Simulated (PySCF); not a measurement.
Gas-phase reaction: 4 GaH(CH₃)₂ + C₄H₆ (cyclic) = 4 GaH + 3 C₄H₁₀ (isobutane)

Energies from PySCF, thermal terms from the rigid-rotor harmonic-oscillator model, ideal gas at 1 bar. † marks an energy on the PBE0/def2-TZVP geometry and frequencies; other levels use their own. All species are closed-shell singlets. Ga: all electrons, no relativistic terms. GaH(CH₃)₂, GaH: computed as isolated molecules; such fragments, hydroxides, amides, oligomers or adducts are transient or little studied in the gas.

M06-2X/def2-TZVP† gives ΔH°(298 K) = 162 kJ.

Q: What do PBE/def2-SVP, PBE/def2-TZVP†, ωB97M-V/def2-TZVP† give?

A: PBE/def2-SVP: 125 kJ; PBE/def2-TZVP†: 162 kJ; ωB97M-V/def2-TZVP†: 144 kJ. For scale, ΔH°(298 K) is 162 kJ at this level, 144 kJ at ωB97M-V/def2-TZVP†, and runs from 15 to 269 kJ over the 17 levels computed.
